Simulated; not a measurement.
`[SiH3][CH]([SiH3])[GaH2]` + `BB` → `BB[SiH3]` + `[SiH3][CH2][GaH2]` at 700 K and 1 bar (formal exchange of groups at the Si–C bond).

Calculated with an electronic-structure code (gas phase, PBE0-D4/def2-TZVP geometries, no zero-point term in ΔE). CCSD(T)/CBS is the MP2 limit (def2-TZVPP, def2-QZVPP) plus CCSD(T) − MP2 in def2-TZVPP, frozen cores. For Ga outer-core shells are correlated without core-valence functions, which leaves a few kJ/mol of doubt a bond. Scalar relativity is left out up to krypton.

```tsv
species	CCSD(T)/CBS energy (Eh)	H − E (kJ/mol)	S (J/(mol·K))
`[SiH3][CH]([SiH3])[GaH2]`	-2545.55189	309.8	550.5
`BB`	-51.92346	144.0	294.9
`BB[SiH3]`	-342.20223	214.0	417.5
`[SiH3][CH2][GaH2]`	-2255.26496	243.1	450.3
```

H − E and S are ideal-gas, rigid-rotor, harmonic terms from PBE0-D4/def2-TZVP, for one conformer and one mirror image of each species. 1 Eh = 2625.50 kJ/mol, R = 8.31446 J/(mol·K).

Problem. By hand: ΔE, ΔH, ΔS and ΔG.

Solution. ΔE = (-342.20223) + (-2255.26496) − (-2545.55189) − (-51.92346) = 0.00816 Eh = 21.4 kJ/mol. Δ(H − E) = 214.0 + 243.1 − 309.8 − 144.0 = 3.3, so ΔH = 24.7 kJ/mol. ΔS = 417.5 + 450.3 − 550.5 − 294.9 = 22.4 J/(mol·K). ΔG = 24.7 − 700 × (22.4)/1000 = 9.0 kJ/mol.

Problem. By hand: the equilibrium constant, and the temperature at which ΔG would vanish if ΔH and ΔS stayed fixed.

Solution. log₁₀ K = −ΔG/(RT ln 10) = -0.7. ΔG = 0 at ΔH/ΔS = 1103 K.

TΔS isn't small against ΔH here. A doubt of 5 kJ/mol in ΔE shifts log₁₀ K by 0.4 here. Other conformers and mirror images would add mixing entropy, several J/(mol·K) or more a flexible species. Modes under 60 cm⁻¹, often nearly free rotors, make the harmonic entropy too high. These are equilibria of isolated gas molecules and say nothing of rates. Largest T1 diagnostic: 0.015 (customary marks: 0.02 for closed shells, 0.045 for open ones).

Wall-clock times of runs on species here (6 to 13 atoms): PBE0-D4/def2-TZVPP single point (4 runs), 0.75 to 5.5 s each; MP2/def2-QZVPP single point (4 runs), 3.2 to 39 s each; PBE0-D4/def2-TZVP relaxation (4 runs), 2.6 s to 2.4 min each; CCSD(T)/def2-TZVPP single point (4 runs), 2.3 s to 5.1 min each; PBE0-D4/def2-TZVP vibrational analysis (4 runs), 17 s to 3.9 min each. They ran on 2 to 4 threads of various Arm Neoverse and Intel Xeon processors. The hosts were shared, and the program was a development build.
